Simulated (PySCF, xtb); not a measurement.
Ga(H)(F)2(HOMe) (CH5F2GaO), SMILES CO.[F][GaH][F] (of its parts, which are bonded in the computed structure), neutral, multiplicity 1.

Harmonic wavenumbers (cm⁻¹) from GFN2-xTB in xtb at its own minimum, in rising order: 45, 62, 99, 124, 141, 174, 239, 393, 417, 445, 473, 486, 1034, 1046, 1129, 1263, 1404, 1457, 1462, 1979, 2976, 2995, 3043, 3423.

What does PBE0-D3(BJ)/def2-SVP (PySCF 2.14.0) give at its own minimum? (An estimate is asked for; the answer gives what the named calculation found.)

87, 108, 133, 190, 216, 234, 353, 547, 592, 651, 683, 699, 1073, 1110, 1181, 1353, 1465, 1467, 1484, 2077, 3077, 3189, 3206, 3751. Paired by order, the mean absolute difference is 109 cm⁻¹ and the zero-point energies are 37.6 and 41.3 kcal/mol.
